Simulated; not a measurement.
Reactions of CH5BGeO (`[BH2][GeH2][CH]=O`).

Computed with an electronic-structure code on PBE0-D4/def2-TZVP structures; ΔE is electronic, products minus reactants. CBS: MP2 limit from def2 TZ/QZ plus the TZ coupled-cluster correction, frozen cores. This one scheme is used for every species. Functionals use def2-TZVPP. For Ga, Ge outer-core shells are correlated without core-valence functions, which leaves a few kJ/mol of doubt a bond. Scalar relativity is left out up to krypton. Each species was taken in one conformer, which may not be the lowest.

```tsv
reaction	B2PLYP (kcal/mol)	CCSD(T)/CBS(def2) (kcal/mol)
`[BH2][GeH2][CH]=O` + `C[SiH2]O` → `BO[SiH2]C` + `O=[CH][GeH3]`	-37.4	-35.5
`[BH2][GeH2][CH]=O` + `OC1([SiH3])CC1` → `O=[CH][GeH2][SiH3]` + `BC1(O)CC1`	-15.7	-15.5
`[BH2][GeH2][CH]=O` + SiH₄ → `O=[CH][GeH2][SiH3]` + BH₃	-5.0	-5.1
`[BH2][GeH2][CH]=O` + `N=CF` → `BN=CF` + `O=[CH][GeH3]`	-31.0	-27.9
`[BH2][GeH2][CH]=O` + `CCN[SiH2]Cl` → `BN(CC)[SiH2]Cl` + `O=[CH][GeH3]`	-35.1	-34.7
`[BH2][GeH2][CH]=O` + `[CH3][GaH2]` → `O=[CH][GeH3]` + `B[CH2][GaH2]`	-11.5	-11.0
`[BH2][GeH2][CH]=O` + `[F][GeH2][Cl]` → `[BH2][GeH2][F]` + `O=[CH][GeH2][Cl]`	1.4	1.5
`[BH2][GeH2][CH]=O` + `O[SiH2]F` → `[BH2][GeH2][O][SiH2]F` + `C=O`	-13.6	-13.5
`[BH2][GeH2][CH]=O` + `OCO[SiH3]` → `BOCO[SiH3]` + `O=[CH][GeH3]`	-38.6	-37.0
`[BH2][GeH2][CH]=O` + `C=[C](Cl)[AlH][CH3]` → `O=[CH][GeH2][Cl]` + `B[C](=C)[AlH][CH3]`	-36.5	-34.9
```

Largest T1 diagnostic: 0.016, for `[BH2][GeH2][CH]=O`.

Wall-clock times of runs on species here (4 to 15 atoms): PBE0-D4/def2-TZVPP single point (25 runs), 0.35 to 6.5 s each on 2 to 4 threads, plus one NVIDIA H100 GPU for one of the runs; PBE0-D4/def2-TZVP vibrational analysis (18 runs), 3.5 s to 3.2 min each on 2 to 4 threads. They ran on various AMD EPYC, Arm Neoverse and Intel Xeon processors (where recorded). Some hosts and some GPUs were shared, and the program was a development build.
